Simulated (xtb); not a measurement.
O₂Zr (SMILES [O]=[Zr]=[O]), singlet, at a GFN2-xTB geometry (such geometries of metal compounds can be far from the true shape), atoms displaced at random by about 0.06 Å a coordinate; GFN2-xTB (xtb).

A correct input:

The xtb input:
```
$ xtb mol.xyz --gfn 2 --chrg 0 --uhf 0 --ohess --json

# file mol.xyz
3

Zr    -0.18630605    -0.14763883    -0.12418681
O      1.44520719     0.60507228    -0.41186549
O     -0.64948595     0.29533465     1.39160057
```

It converges to -9.61051 Eh.

Edit:
```diff
-$ xtb mol.xyz --gfn 2 --chrg 0 --uhf 0 --ohess --json
+$ xtb mol.xyz --gfn 2 --chrg 0 --uhf 0 --ohess --iterations 3 --json
```

Q: What happens when this is run?

A: --iterations 3 is too few SCF cycles. The run doesn't converge: `-1- scf: Self consistent charge iterator did not converge`.

Edit:
```diff
-$ xtb mol.xyz --gfn 2 --chrg 0 --uhf 0 --ohess --json
+$ xtb mol.xyz --gfn 3 --chrg 0 --uhf 0 --ohess --json
```

Q: Predict the outcome of the edited job.

A: --gfn 3 names no method. The program accepts it and gives the same energy as the correct input, -9.61051 Eh, so here the slip does no harm.

Edit:
```diff
-$ xtb mol.xyz --gfn 2 --chrg 0 --uhf 0 --ohess --json
+$ xtb mol.xyz --gfn 2 --chrg 0 --uhf 0 --ohess --charge=0 --json
```

Q: What does the program do after this edit?

A: An option is misspelt. The program ignores the option; the run is otherwise unchanged.
